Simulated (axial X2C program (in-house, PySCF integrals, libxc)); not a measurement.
**BhOH⁺: the levels of the configuration d3 s2 p(π)0**

Calculated with an axial X2C code built on PySCF integrals: two-component X2C with atomic mean-field Coulomb and Gaunt terms, basis Bh dyall-v3z, O dyall-v3z, H dyall-v3z (cores contracted in-house). Orbitals come from Hartree–Fock averaged over the configuration Bh d3 s2 p(π)0; CI then distributes these electrons over the d, s, p(π) shells of Bh.

Bh–O–H held linear, bonds 1.842 and 0.950 Å (the second held) (near the minimum of the configuration average).

Active spinors (ω > 0):

```
shell    ω  ε (eV)                    character
    d  3/2  -10.33                     99% Bh d
    d  1/2   -9.11  68% Bh d, 16% Bh p, 6% Bh s
    d  5/2   -9.08                    100% Bh d
    d  3/2   -7.98    86% Bh d, 7% O p, 3% Bh p
    d  1/2   -7.10  56% Bh d, 26% Bh p, 6% Bh s
 p(π)  1/2   -2.55    76% Bh p, 7% Bh d, 6% O p
 p(π)  3/2   -1.77             87% Bh p, 6% O p
```

Filled shells are left out: they mix freely with the closed shells.

Lowest levels of this model:

```csv
Ω,energy (cm⁻¹),g∥,configuration
1/2,0,0.48,95% d3 s2
1/2,6038,3.46,95% d3 s2
3/2,6630,3.41,95% d3 s2
5/2,10485,7.17,94% d3 s2
3/2,10498,2.71,94% d3 s2
1/2,12253,0.97,94% d3 s2
9/2,13540,9.07,97% d3 s2
7/2,14459,8.00,94% d3 s2
5/2,15075,5.67,95% d3 s2
1/2,15442,1.21,89% d3 s2 + 8% d4 s1
3/2,16766,4.67,94% d3 s2
7/2,19305,6.90,94% d3 s2
5/2,19587,6.43,89% d3 s2 + 9% d4 s1
3/2,20855,1.22,92% d3 s2
5/2,22531,4.17,93% d3 s2
7/2,23863,8.91,94% d3 s2
11/2,25513,12.03,97% d3 s2
```

g∥ is the magnitude of 2⟨Lz + ge Sz⟩ for the +Ω component.

Question: From Ω and g∥ of the lowest level, whose 2⟨Lz + ge Sz⟩ is positive, find ⟨Sz⟩ and ⟨Lz⟩ (ge = 2.0023).

Answer: Ω = ⟨Lz⟩ + ⟨Sz⟩ = 1/2 and ⟨Lz⟩ + ge⟨Sz⟩ = 0.240, so ⟨Sz⟩ = -0.26 and ⟨Lz⟩ = 0.76.

Occupations of the active spinors in the lowest level by ω, shell by shell in order of energy: -5/2: 0.06; -3/2: 0.91 0.02 0.01; -1/2: 0.02 0.02 0.97 0.01; 1/2: 0.95 0.02 0.97 0.01; 3/2: 0.95 0.02 0.01; 5/2: 0.05. The leading determinant has weight 0.87 among 649.

This point took 2.1 s on 1 thread of Arm Neoverse V2, with other jobs on the host.

There is no dynamic correlation: spin–orbit spacings and, for f shells, spacings inside one term are the most reliable numbers, splittings between terms come out too wide, and energies between configurations are not reliable, so the lowest level need not be the ground state of the molecule. For d shells the ligand-field splittings (σ, π, δ) and their order can be off by a thousand cm⁻¹ or more. At most 4 roots were kept for each Ω > 0 (twice that for Ω = 0) within 3.2 eV of the lowest, so higher up levels can be missing between those listed; levels with Ω > 0 are doubly degenerate and listed once, Ω = 0 levels singly. Some active spinors are only partly of the character that their shell is named for, so the shell names and counts are nominal. States that fill the shells left empty in the average are placed too high. The molecule was held linear; bending was not examined.
